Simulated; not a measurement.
`CC1=CS1` and `CC1=C[Se]1` differ in one element.

PBE0-D4/def2-TZVP geometries, multiplicity 1.

Scalar relativity is left out up to krypton.

```
                                                                                  property  `CC1=CS1`
                                        size of the dipole moment (ωB97M-V/def2-TZVPP) / D       2.77
                                                         LUMO energy (PBE/def2-TZVPP) / eV      -1.16
                                                       HOMO energy (B3LYP/def2-TZVPP) / eV      -5.10
                                                   HOMO–LUMO gap (ωB97M-V/def2-TZVPP) / eV       9.57
                                                        HOMO energy (PBE0/def2-TZVPP) / eV      -5.31
ideal-gas entropy at 298 K and 1 bar (rigid rotor, harmonic PBE0-D4/def2-TZVP) / J/(mol·K)        295
```

Task: What does the change do to each property? (Estimate.)

Result: the program gave:
| property | `CC1=C[Se]1` | shift |
| --- | --- | --- |
| size of the dipole moment (ωB97M-V/def2-TZVPP) / D | 2.82 | 0.05 |
| LUMO energy (PBE/def2-TZVPP) / eV | -1.21 | -0.05 |
| HOMO energy (B3LYP/def2-TZVPP) / eV | -5.12 | -0.02 |
| HOMO–LUMO gap (ωB97M-V/def2-TZVPP) / eV | 9.17 | -0.40 |
| HOMO energy (PBE0/def2-TZVPP) / eV | -5.33 | -0.02 |
| ideal-gas entropy at 298 K and 1 bar (rigid rotor, harmonic PBE0-D4/def2-TZVP) / J/(mol·K) | 307 | 12 |

Dipoles are sizes alone; their direction can turn.

B3LYP here is the variant with VWN-RPA as its local correlation; programs differ in this.

Spin–orbit coupling is left out; it splits and shifts lone-pair levels of the heavy atoms by tenths of an eV.

Positive LUMOs are unbound, so they and the gaps depend on the basis.

Wall-clock times of runs on species here (8 atoms): PBE0-D4/def2-TZVPP single point (2 runs), 2.1 to 3.5 s each; B97M-V/def2-TZVPP single point (2 runs), 8 to 12 s each; wB97M-V/def2-TZVPP single point (2 runs), 9 to 15 s each; PBE0-D4/def2-TZVP relaxation (2 runs), 21 to 33 s each; PBE0-D4/def2-TZVP vibrational analysis (2 runs), 80 s to 2.5 min each. They ran on 2 threads of Arm Neoverse V1 or Arm Neoverse V2. The hosts were shared with other jobs. The program was a development build.
